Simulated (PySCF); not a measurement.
CH7FSi2, SMILES F[SiH2]C[SiH3]. Atoms are numbered in the order given.

```xyz
11

Si    -1.7686     0.2295     0.2805
C     -0.0685     1.0781     0.2770
Si     1.3691    -0.1086     0.0745
F      0.9363    -1.2659    -1.0135
H     -1.7598    -0.9294     1.2405
H     -2.8328     1.2015     0.7155
H     -2.1084    -0.2745    -1.0924
H     -0.0531     1.8388    -0.5322
H      0.0621     1.6211     1.2387
H      1.6707    -0.7970     1.3747
H      2.5982     0.5731    -0.4562
```

Geometry optimised at PBE-D3(BJ)/def2-SVP. Other conformers were not sampled.

The numbers are results of B3LYP/def2-TZVP (PySCF), not measurements.

ESP charges are fitted to the potential on shells at 1.4 to 2.0 van der Waals radii. Atomic charges (e):

```csv
atom,Mulliken,Löwdin,meta-Löwdin,IAO,ESP fit
Si1,0.25,0.26,0.51,0.65,0.33
C2,-0.44,-0.53,-0.70,-0.86,-0.39
Si3,0.56,0.22,0.96,1.12,0.56
F4,-0.35,-0.04,-0.51,-0.55,-0.28
H5,-0.05,-0.04,-0.10,-0.13,-0.08
H6,-0.05,-0.04,-0.10,-0.13,-0.10
H7,-0.04,-0.04,-0.09,-0.12,-0.07
H8,0.13,0.15,0.14,0.16,0.13
H9,0.13,0.16,0.14,0.16,0.12
H10,-0.07,-0.04,-0.12,-0.16,-0.10
H11,-0.06,-0.05,-0.12,-0.15,-0.11
```

Computed Mayer and Wiberg (Löwdin basis) orders of the bonds:
```csv
bond,Mayer,Wiberg
Si1–C2,0.95,1.19
C2–Si3,0.99,1.21
Si3–F4,1.02,1.64
Si1–H5,0.95,0.95
Si1–H6,0.95,0.95
Si1–H7,0.95,0.96
C2–H8,0.92,0.84
C2–H9,0.92,0.84
Si3–H10,0.94,0.94
Si3–H11,0.94,0.94
```
